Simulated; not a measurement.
**One elementary step**

Start structure (GaHCl$_{2}$, singlet), relaxed at PBE0-D4/def2-TZVP:

```
4
angstrom
Ga 1.4835 -0.4637 -0.9027
Cl -0.6713 -0.1581 -1.5660
H -0.7529 0.2778 0.6863
Cl -0.0594 0.3439 1.7824
```

The step: GaCl + HCl → GaCl + HCl; bonds formed: Ga1–Cl4, Cl2–H3; bonds broken: Ga1–Cl2, H3–Cl4. Program: an electronic-structure code. Basis: def2-TZVPP and def2-QZVPP. Cores are frozen in the correlated methods. Filled d shells of the heavier atoms are correlated. The def2 sets are not built for correlating such inner shells, so the correlated values are less sure here. Extrapolation: Hartree–Fock as exp(−7.88 √X), correlation as X^−2.97. Energies below are by CCSD(T) at an estimated basis limit (MP2 extrapolated from triple and quadruple zeta, plus CCSD(T) − MP2 in triple zeta).

Question: What are the electronic barrier and the energy of the step, from the start structure to the end structure? (To be estimated.)

Answer: The calculation gives: Barrier 7.51 kcal/mol; step energy 0.00 kcal/mol (both ends alike: a degenerate step); reverse barrier, their difference, 7.51 kcal/mol. Barrier and step energy count from the start structure, the reverse barrier from the end structure.

The saddle point: One imaginary mode of 271i cm⁻¹.
| pair | start (Å) | saddle (Å) | end (Å) |
| --- | --- | --- | --- |
| Ga1–Cl4 | 3.20 | 2.54 | 2.28 |
| Cl2–H3 | 2.30 | 1.55 | 1.30 |
| Ga1–Cl2 | 2.28 | 2.55 | 3.20 |
| H3–Cl4 | 1.30 | 1.55 | 2.30 |

Zero-point energy (harmonic, PBE0-D4): ZPE is 5.72 kcal/mol at the start and 4.33 kcal/mol at the saddle, so the barrier goes from 7.51 to 6.11 kcal/mol.

No T1 diagnostic of these runs exceeds 0.012.

For scale, one of the runs: CCSD(T)/def2-TZVPP, 146 basis functions, launched by `dft run in.yaml --threads 2 --pin off --events-out ev --progress --plain --max-ram 4352MiB`. Time: 9.5 s of wall clock on 2 CPU threads of an Intel Xeon 6975P-C; the host was shared. Peak host memory: 0.88 GiB.
